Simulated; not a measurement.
Th3.125+, configuration [Hg] 5f1 6p5.875 (fractional occupations, a model configuration).

Method: scalar-relativistic Kohn-Sham, r2SCAN, spin-unpolarised, spherical densities, finite nucleus; meta-GGA in the generalised Kohn-Sham scheme; Fermi nuclear charge, rms radius 5.7848 fm; computed with a radial shooting solver on a logarithmic mesh with Libxc functionals.

Energy parts (Ry):
total: -52870.2296
kinetic: 61563.6239
electron-nucleus: -133146.2438
Hartree: 19619.1525
exchange-correlation: -906.7622

Orbitals (lengths in bohr, moments of r in powers of bohr; <r^-3> diverges for s and p1/2):
| orbital | occ. | eigenvalue (Ry) | <1/r> | <r^-3> |
|---|---|---|---|---|
| 1s | 2 | -8088.990 | 117.9 | - |
| 2s | 2 | -1503.819 | 27.80 | - |
| 2p | 6 | -1259.285 | 23.49 | 43300 |
| 3s | 2 | -379.0189 | 10.28 | - |
| 3p | 6 | -310.4785 | 9.053 | 10440 |
| 3d | 10 | -248.6804 | 8.411 | 1179 |
| 4s | 2 | -96.97101 | 4.468 | - |
| 4p | 6 | -74.47529 | 3.957 | 2707 |
| 4d | 10 | -50.96924 | 3.571 | 277.7 |
| 4f | 14 | -25.84298 | 3.219 | 61.05 |
| 5s | 2 | -22.52462 | 1.984 | - |
| 5p | 6 | -15.68885 | 1.719 | 611.6 |
| 5d | 10 | -8.23258 | 1.415 | 50.49 |
| 6s | 2 | -4.95996 | 0.8457 | - |
| 6p | 5.875 | -3.29094 | 0.6904 | 102.8 |
| 5f | 1 | -1.72503 | 0.8493 | 4.417 |

The highest occupied level is 5f at -23.470 eV. The density falls to 0.001 e/bohr^3 at r = 3.64 bohr. Summed over all electrons, <r^2> = 51.61 bohr^2, which gives a Langevin (diamagnetic) susceptibility term of -40.9 x 10^-6 cm^3/mol.

Run time: the run behind this took 0.15 s (wall time) on one thread (processor not recorded).
